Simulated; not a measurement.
Reactions of C2H6F2GeO, SMILES `CC[O][GeH]([F])[F]`.

Computed with an electronic-structure code on PBE0-D4/def2-TZVP structures; ΔE is electronic, products minus reactants. CCSD(T)/CBS adds triple-zeta CCSD(T) − MP2 to the extrapolated MP2 energy (def2 sets, frozen cores). This one scheme is used for every species. Open shells (•) are unrestricted, without spin–orbit coupling. For Ge outer-core shells are correlated without core-valence functions, which leaves a few kJ/mol of doubt a bond. Scalar relativity is left out up to krypton. One conformer a species, not always the lowest.

Order these by ΔE at CCSD(T)/CBS, lowest first. (Estimate.)
A. `CC[O][GeH]([F])[F]` → `C[O][GeH]([F])[F]` + `[CH2]` (triplet)
B. `CC[O][GeH]([F])[F]` + CH₄ → `CC[O][GeH]([CH3])[F]` + H–F
C. `CC[O][GeH]([F])[F]` → `[F][GeH][F]`• + `CC[O]`•
D. `CC[O][GeH]([F])[F]` + HCl → `[F][GeH]([F])[Cl]` + `CCO`
E. `CC[O][GeH]([F])[F]` + `O[SiH3]` → `[F][GeH]([F])[O][SiH3]` + `CCO`
F. `CC[O][GeH]([F])[F]` + H₂ → `C[O][GeH]([F])[F]` + CH₄
G. `CC[O][GeH]([F])[F]` + CH₃NH₂ → `C[NH][GeH]([F])[F]` + `CCO`
H. `CC[O][GeH]([F])[F]` → `[F][Ge][F]` + `CCO`

F (-60.4 kJ/mol), D (-25.3 kJ/mol), E (-16.6 kJ/mol), G (+14.8 kJ/mol), B (+64.6 kJ/mol), H (+76.7 kJ/mol), C (+434.4 kJ/mol), A (+442.7 kJ/mol).

Largest T1 diagnostic: 0.018, for `CC[O]`•.

Wall-clock times of runs on species here: PBE0-D4/def2-TZVP vibrational analysis (15 runs), 0.15 s to 3.4 min each. They ran on 2 to 4 threads of various AMD EPYC, Arm Neoverse and Intel Xeon processors (where recorded), plus one NVIDIA H100 GPU for one of the runs. Some shared hosts and GPUs; development build.
